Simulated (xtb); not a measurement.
Someone meant to run GFN2-xTB in xtb 6.7.1 on C3H7Se, charge -1, singlet, at a GFN2-xTB geometry (a state made from the parent by changing its charge).

xtb was given this input:
```
$ xtb mol.xyz --gfn 2 --chrg -1 --uhf 0 --json

# file mol.xyz
10

C    -0.60067683   -1.59992998    1.03991767
C     0.33862796   -0.43063257    0.81747139
C     1.73280627   -0.89550214    0.44438238
Se   -0.38047980    0.76682517   -0.58379443
H    -0.23341993   -2.23811967    1.84917560
H    -0.67734157   -2.19179644    0.12915845
H    -1.59536674   -1.24037462    1.29536292
H     0.38319247    0.18624640    1.72176246
H     1.69574969   -1.47541176   -0.47648536
H     2.38365884   -0.03919325    0.27986375
```

What the program printed (banner, timings and long lists left out):

```
   ID    Z sym.   atoms
    1    6 C      1-3
    2   34 Se     4
    3    1 H      5-10

           -------------------------------------------------
          |                Calculation Setup                |
           -------------------------------------------------

           -------------------------------------------------
          |                 G F N 2 - x T B                 |
           -------------------------------------------------

          ...................................................
          :                      SETUP                      :
          :.................................................:
          :  # basis functions                  28          :
          :  # atomic orbitals                  27          :
          :  # shells                           15          :
          :  # electrons                        25          :
          :  max. iterations                   250          :
          :  Hamiltonian                  GFN2-xTB          :
          :  restarted?                      false          :
          :  GBSA solvation                  false          :
          :  PC potential                    false          :
          :  electronic temp.          300.0000000     K    :
          :  accuracy                    1.0000000          :
          :  -> integral cutoff          0.2500000E+02      :
          :  -> integral neglect         0.1000000E-07      :
          :  -> SCF convergence          0.1000000E-05 Eh   :
          :  -> wf. convergence          0.1000000E-03 e    :
          :  Broyden damping             0.4000000          :
          :  net charge                         -1          :
          :  unpaired electrons                  0          :
          ...................................................

 iter      E             dE          RMSdq      gap      omega  full diag
   1    -12.8113985 -0.128114E+02  0.573E+00    3.43       0.0  T
   2    -12.9139855 -0.102587E+00  0.469E+00    4.38       1.0  T
   3    -12.9400061 -0.260207E-01  0.345E+00    3.87       1.0  T
   4    -12.9453607 -0.535458E-02  0.167E+00    4.26       1.0  T
   5    -12.9456670 -0.306242E-03  0.332E-01    4.19       1.0  T
   6    -12.9459100 -0.243048E-03  0.227E-01    4.22       1.0  T
   7    -12.9459017  0.829067E-05  0.150E-01    4.18       1.0  T
   8    -12.9459383 -0.366132E-04  0.530E-02    4.20       1.0  T
   9    -12.9459409 -0.253688E-05  0.147E-02    4.20       2.2  T
[...]
         :: total energy             -12.811865544395 Eh    ::
[...]
     5   1 H        0.924    -0.011     3.263     2.825
     6   1 H        0.925     0.023     2.686     2.563
     7   1 H        0.925     0.018     2.762     2.599
     8   1 H        0.924    -0.010     3.232     2.811
     9   1 H        0.925    -0.008     3.204     2.799
    10   1 H        0.925    -0.007     3.182     2.790

 Mol. C6AA /au·bohr⁶  :       1686.245071
 Mol. C8AA /au·bohr⁸  :      62490.320798
 Mol. α(0) /au        :         66.597708

Wiberg/Mayer (AO) data.
largest (>0.10) Wiberg bond orders for each atom

 ---------------------------------------------------------------------------
     #   Z sym  total        # sym  WBO       # sym  WBO       # sym  WBO
 ---------------------------------------------------------------------------
     1   6 C    3.997 --     2 C    1.020     7 H    0.989     6 H    0.989
                             5 H    0.983
     2   6 C    3.969 --     3 C    1.095     1 C    1.020     8 H    0.972
                             4 Se   0.879
     3   6 C    3.381 --     2 C    1.095     9 H    0.984    10 H    0.983
                             4 Se   0.303
     4  34 Se   1.219 --     2 C    0.879     3 C    0.303
     5   1 H    1.000 --     1 C    0.983
     6   1 H    0.999 --     1 C    0.989
     7   1 H    1.000 --     1 C    0.989
     8   1 H    1.000 --     2 C    0.972
     9   1 H    1.000 --     3 C    0.984
    10   1 H    1.000 --     3 C    0.983
 ---------------------------------------------------------------------------

Topologies differ in total number of bonds
Writing topology from bond orders to xtbtopo.mol

molecular dipole:
                 x           y           z       tot (Debye)
 q only:        0.188      -1.032       0.912
   full:        0.267      -1.272       1.145       4.402
molecular quadrupole (traceless):
                xx          xy          yy          xz          yz          zz
 q only:       -0.109       2.637      -0.930      -1.485       2.893       1.040
  q+dip:        0.188       4.346      -1.455      -3.449       5.520       1.267
   full:        0.057       3.748      -1.361      -2.888       4.280       1.304

           -------------------------------------------------
          | TOTAL ENERGY              -12.811865544395 Eh   |
          | GRADIENT NORM               0.062064290720 Eh/α |
          | HOMO-LUMO GAP               4.199547315270 eV   |
           -------------------------------------------------

normal termination of xtb
```

**Question.** Why isn't this the intended calculation, and what should change?

**Answer.** The line of atom 9 (H) was lost. The run ends without an error, but with the wrong result: -12.81187 Eh against -13.40904 Eh for the correct input (374.7 kcal/mol). Signs: gap 4.20 eV in place of 4.61 eV; gradient norm 0.062 Eh/bohr in place of 0.000 Eh/bohr. Mend: put the missing hydrogen line back.
```diff
 # file mol.xyz
-10
+11
+H      2.15529599    -1.51701824     1.23954418
```
